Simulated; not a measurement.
Reactions of CH₇ClSi₂, SMILES `C[SiH2][SiH2]Cl`.

Calculated with an electronic-structure code (gas phase, PBE0-D4/def2-TZVP geometries, no zero-point term in ΔE). CBS: MP2 limit from def2 TZ/QZ plus the TZ coupled-cluster correction, frozen cores. Small cases extrapolate CCSD(T) itself. Double bonds are as drawn, so ΔE can hold a change between cis and trans. DFT in def2-TZVPP. Triplets are unrestricted, without spin–orbit coupling. One conformer a species, not always the lowest. Close contacts that the SMILES don't draw, and that count in the energies: Cl···B 2.28 Å in `B[SiH2][SiH2]Cl`.

```csv
reaction,ωB97M-V (kJ/mol)
`C[SiH2][SiH2]Cl` + `C[NH][AlH2]` → `C[SiH2][N](C)[AlH2]` + `[SiH3]Cl`,-57
`C[SiH2][SiH2]Cl` → `[CH2]` (triplet) + `[SiH3][SiH2]Cl`,480
`C[SiH2][SiH2]Cl` + `BC(C)(C)F` → `C[SiH](F)[SiH2]Cl` + `BC(C)C`,-189
`C[SiH2][SiH2]Cl` → `C[SiH3]` + `[SiH]Cl`,184
`C[SiH2][SiH2]Cl` + H₂ → `C[SiH3]` + `[SiH3]Cl`,-24
`C[SiH2][SiH2]Cl` + BH₃ → `B[SiH2][SiH2]Cl` + CH₄,7
`C[SiH2][SiH2]Cl` + H₂ → `[SiH3][SiH2]Cl` + CH₄,-27
`C[SiH2][SiH2]Cl` + `BS/C=C/BC` → `BS[SiH2][SiH2]C` + `CB/C=C/Cl`,64
`C[SiH2][SiH2]Cl` + `C[SiH2]C` → `C[SiH](C)[SiH2]Cl` + `C[SiH3]`,-1
`C[SiH2][SiH2]Cl` + NH₃ → `N[SiH2][SiH2]Cl` + CH₄,-47
```

Q: Give the CCSD(T)/CBS values in the same order. (An estimate is asked.)

A: Computed: -55, 477, -195, 198, -18, 9, -26, 64, -1, -46 kJ/mol.

Largest T1 diagnostic: 0.014, for `BS[SiH2][SiH2]C`.

Extrapolated directly: `C[SiH2][SiH2]Cl` → `C[SiH3]` + `[SiH]Cl`; `C[SiH2][SiH2]Cl` + H₂ → `C[SiH3]` + `[SiH3]Cl`.

Wall times of runs on species here (2 to 15 atoms): PBE0-D4/def2-TZVPP single point (22 runs), 0.05 to 8.5 s each on 2 to 4 threads, plus one NVIDIA H100 GPU for one of the runs; PBE0-D4/def2-TZVP vibrational analysis (17 runs), 0.15 s to 7.8 min each on 2 to 4 threads. They ran on various AMD EPYC, Arm Neoverse and Intel Xeon processors (where recorded). Some hosts and some GPUs were shared, and the program was a development build.
